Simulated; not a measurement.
In III, configuration [Ar] 3d10 4s2 4p5.75 4d10 5s1 6s0.25 (fractional occupations, a model configuration).

Calculated with a radial shooting solver on a logarithmic mesh with Libxc functionals: scalar-relativistic Kohn-Sham, r2SCAN, spin-polarised, spherical densities, finite nucleus; open shells are filled with parallel spins first (spin-orbit coupling, left out, can overturn this in heavy ions); meta-GGA in the generalised Kohn-Sham scheme; Fermi nuclear charge, rms radius 4.6156 fm.

Energy parts (eV):
| part | energy |
|---|---|
| total | -160018.842 |
| kinetic | 166790.486 |
| electron-nucleus | -385919.540 |
| Hartree | 63448.898 |
| exchange-correlation | -4338.686 |

Orbitals (lengths in bohr, moments of r in powers of bohr; r(90%) holds 90 % of the orbital's charge):
orbital  occ.  eigenvalue (eV)  r(90%)
1s up       1        -27828.22  0.0534
1s down     1        -27828.07  0.0534
2s up       1        -4200.186   0.199
2s down     1        -4200.160   0.198
2p up       3        -3769.216   0.183
2p down     3        -3769.129   0.183
3s up       1        -820.7115   0.511
3s down     1        -820.6161   0.511
3p up       3        -678.5048   0.521
3p down     3        -678.3874   0.521
3d up       5        -458.1812   0.511
3d down     5        -458.0602   0.511
4s up       1        -144.3642    1.23
4s down     1        -143.8649    1.23
4p up       3        -101.7655    1.36
4p down  2.75        -101.2877    1.35
4d up       5         -40.1325    1.80
4d down     5         -39.5080    1.77
5s up       1         -25.7260    3.31
5s down     0         -23.6063    3.34
5p up       0         -17.5566    4.06
5p down     0         -15.7112    4.18
5d up       0          -8.6107    6.62
6s up    0.25          -9.4315    7.44

The highest occupied level is 6s up at -9.431 eV. The configuration is held as typed, so some empty levels lie below it. Spin moment in Bohr magnetons: 1.5. The electron density at the nucleus is 1.794e+05 e/bohr^3 (large components only). The density falls to 0.001 e/bohr^3 at r = 3.57 bohr.

The run behind this took 0.29 s of wall time on one thread (processor not recorded).
